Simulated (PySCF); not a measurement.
C₆H₁₃O, SMILES C[C](C)CC(C)O, multiplicity 2.

The structure is a stationary point at B3LYP-D3(BJ)/def2-SVP. The isomer is the one that the SMILES or the coordinates give; other isomers of the formula were not compared. Other conformers were not sampled.

Method: B3LYP-D3(BJ)/def2-SVP (PySCF 2.14.0).

No scaling factor is applied to the harmonic values.

```json
[
 {"mode": "1", "ν (cm⁻¹)": "36", "IR (km/mol)": "0.1", "moving atoms (share of kinetic energy)": "C 59 %, H 27 %, O 14 %"},
 {"mode": "2", "ν (cm⁻¹)": "81", "IR (km/mol)": "0.5", "moving atoms (share of kinetic energy)": "H 91 %, C 8 %"},
 {"mode": "3", "ν (cm⁻¹)": "98", "IR (km/mol)": "2.0", "moving atoms (share of kinetic energy)": "C 52 %, H 35 %, O 12 %"},
 {"mode": "4", "ν (cm⁻¹)": "109", "IR (km/mol)": "0.0", "moving atoms (share of kinetic energy)": "H 98 %"},
 {"mode": "5", "ν (cm⁻¹)": "169", "IR (km/mol)": "2.4", "moving atoms (share of kinetic energy)": "C 46 %, H 30 %, O 25 %"},
 {"mode": "6", "ν (cm⁻¹)": "264", "IR (km/mol)": "0.7", "moving atoms (share of kinetic energy)": "H 92 %"},
 {"mode": "7", "ν (cm⁻¹)": "278", "IR (km/mol)": "99.7", "moving atoms (share of kinetic energy)": "H 90 %"},
 {"mode": "8", "ν (cm⁻¹)": "300", "IR (km/mol)": "8.0", "moving atoms (share of kinetic energy)": "C 65 %, H 32 %"},
 {"mode": "9", "ν (cm⁻¹)": "318", "IR (km/mol)": "2.6", "moving atoms (share of kinetic energy)": "C 49 %, O 30 %, H 21 %"},
 {"mode": "10", "ν (cm⁻¹)": "378", "IR (km/mol)": "0.7", "moving atoms (share of kinetic energy)": "C 53 %, H 45 %"},
 {"mode": "11", "ν (cm⁻¹)": "407", "IR (km/mol)": "4.1", "moving atoms (share of kinetic energy)": "H 48 %, C 42 %, O 10 %"},
 {"mode": "12", "ν (cm⁻¹)": "438", "IR (km/mol)": "7.1", "moving atoms (share of kinetic energy)": "H 40 %, C 36 %, O 24 %"},
 {"mode": "13", "ν (cm⁻¹)": "605", "IR (km/mol)": "6.7", "moving atoms (share of kinetic energy)": "C 62 %, H 32 %"},
 {"mode": "14", "ν (cm⁻¹)": "760", "IR (km/mol)": "2.8", "moving atoms (share of kinetic energy)": "C 75 %, H 21 %"},
 {"mode": "15", "ν (cm⁻¹)": "837", "IR (km/mol)": "0.8", "moving atoms (share of kinetic energy)": "C 54 %, H 37 %, O 9 %"},
 {"mode": "16", "ν (cm⁻¹)": "892", "IR (km/mol)": "4.8", "moving atoms (share of kinetic energy)": "H 53 %, C 44 %"},
 {"mode": "17", "ν (cm⁻¹)": "928", "IR (km/mol)": "0.9", "moving atoms (share of kinetic energy)": "H 81 %, C 19 %"},
 {"mode": "18", "ν (cm⁻¹)": "947", "IR (km/mol)": "17.3", "moving atoms (share of kinetic energy)": "H 49 %, C 39 %, O 12 %"},
 {"mode": "19", "ν (cm⁻¹)": "983", "IR (km/mol)": "0.4", "moving atoms (share of kinetic energy)": "H 70 %, C 30 %"},
 {"mode": "20", "ν (cm⁻¹)": "996", "IR (km/mol)": "8.2", "moving atoms (share of kinetic energy)": "H 58 %, C 37 %"},
 {"mode": "21", "ν (cm⁻¹)": "1020", "IR (km/mol)": "4.9", "moving atoms (share of kinetic energy)": "H 70 %, C 30 %"},
 {"mode": "22", "ν (cm⁻¹)": "1052", "IR (km/mol)": "0.9", "moving atoms (share of kinetic energy)": "H 56 %, C 40 %"},
 {"mode": "23", "ν (cm⁻¹)": "1082", "IR (km/mol)": "19.0", "moving atoms (share of kinetic energy)": "H 51 %, C 44 %"},
 {"mode": "24", "ν (cm⁻¹)": "1123", "IR (km/mol)": "55.2", "moving atoms (share of kinetic energy)": "C 47 %, H 45 %, O 8 %"},
 {"mode": "25", "ν (cm⁻¹)": "1214", "IR (km/mol)": "0.9", "moving atoms (share of kinetic energy)": "H 69 %, C 27 %"},
 {"mode": "26", "ν (cm⁻¹)": "1240", "IR (km/mol)": "60.8", "moving atoms (share of kinetic energy)": "H 72 %, C 24 %"},
 {"mode": "27", "ν (cm⁻¹)": "1276", "IR (km/mol)": "5.9", "moving atoms (share of kinetic energy)": "C 51 %, H 49 %"},
 {"mode": "28", "ν (cm⁻¹)": "1321", "IR (km/mol)": "11.2", "moving atoms (share of kinetic energy)": "H 52 %, C 48 %"},
 {"mode": "29", "ν (cm⁻¹)": "1358", "IR (km/mol)": "6.6", "moving atoms (share of kinetic energy)": "H 61 %, C 38 %"},
 {"mode": "30", "ν (cm⁻¹)": "1368", "IR (km/mol)": "13.5", "moving atoms (share of kinetic energy)": "H 79 %, C 20 %"},
 {"mode": "31", "ν (cm⁻¹)": "1382", "IR (km/mol)": "3.4", "moving atoms (share of kinetic energy)": "H 66 %, C 33 %"},
 {"mode": "32", "ν (cm⁻¹)": "1391", "IR (km/mol)": "1.3", "moving atoms (share of kinetic energy)": "H 77 %, C 23 %"},
 {"mode": "33", "ν (cm⁻¹)": "1397", "IR (km/mol)": "5.6", "moving atoms (share of kinetic energy)": "H 75 %, C 24 %"},
 {"mode": "34", "ν (cm⁻¹)": "1412", "IR (km/mol)": "30.5", "moving atoms (share of kinetic energy)": "H 63 %, C 35 %"},
 {"mode": "35", "ν (cm⁻¹)": "1438", "IR (km/mol)": "5.2", "moving atoms (share of kinetic energy)": "H 94 %"},
 {"mode": "36", "ν (cm⁻¹)": "1445", "IR (km/mol)": "7.8", "moving atoms (share of kinetic energy)": "H 91 %, C 9 %"},
 {"mode": "37", "ν (cm⁻¹)": "1449", "IR (km/mol)": "1.3", "moving atoms (share of kinetic energy)": "H 90 %, C 10 %"},
 {"mode": "38", "ν (cm⁻¹)": "1462", "IR (km/mol)": "6.6", "moving atoms (share of kinetic energy)": "H 91 %, C 8 %"},
 {"mode": "39", "ν (cm⁻¹)": "1463", "IR (km/mol)": "3.1", "moving atoms (share of kinetic energy)": "H 92 %"},
 {"mode": "40", "ν (cm⁻¹)": "1468", "IR (km/mol)": "1.3", "moving atoms (share of kinetic energy)": "H 93 %"},
 {"mode": "41", "ν (cm⁻¹)": "1472", "IR (km/mol)": "2.4", "moving atoms (share of kinetic energy)": "H 91 %, C 8 %"},
 {"mode": "42", "ν (cm⁻¹)": "2926", "IR (km/mol)": "37.4", "moving atoms (share of kinetic energy)": "H 95 %"},
 {"mode": "43", "ν (cm⁻¹)": "2933", "IR (km/mol)": "66.3", "moving atoms (share of kinetic energy)": "H 95 %"},
 {"mode": "44", "ν (cm⁻¹)": "2950", "IR (km/mol)": "71.7", "moving atoms (share of kinetic energy)": "H 92 %"},
 {"mode": "45", "ν (cm⁻¹)": "2996", "IR (km/mol)": "52.9", "moving atoms (share of kinetic energy)": "H 94 %"},
 {"mode": "46", "ν (cm⁻¹)": "3021", "IR (km/mol)": "15.3", "moving atoms (share of kinetic energy)": "H 97 %"},
 {"mode": "47", "ν (cm⁻¹)": "3037", "IR (km/mol)": "18.8", "moving atoms (share of kinetic energy)": "H 93 %"},
 {"mode": "48", "ν (cm⁻¹)": "3051", "IR (km/mol)": "28.0", "moving atoms (share of kinetic energy)": "H 93 %"},
 {"mode": "49", "ν (cm⁻¹)": "3064", "IR (km/mol)": "21.1", "moving atoms (share of kinetic energy)": "H 91 %, C 9 %"},
 {"mode": "50", "ν (cm⁻¹)": "3092", "IR (km/mol)": "30.4", "moving atoms (share of kinetic energy)": "H 91 %, C 9 %"},
 {"mode": "51", "ν (cm⁻¹)": "3099", "IR (km/mol)": "27.8", "moving atoms (share of kinetic energy)": "H 91 %, C 9 %"},
 {"mode": "52", "ν (cm⁻¹)": "3122", "IR (km/mol)": "19.5", "moving atoms (share of kinetic energy)": "H 91 %, C 9 %"},
 {"mode": "53", "ν (cm⁻¹)": "3125", "IR (km/mol)": "4.9", "moving atoms (share of kinetic energy)": "H 91 %, C 9 %"},
 {"mode": "54", "ν (cm⁻¹)": "3819", "IR (km/mol)": "22.2", "moving atoms (share of kinetic energy)": "H 94 %"}
]
```
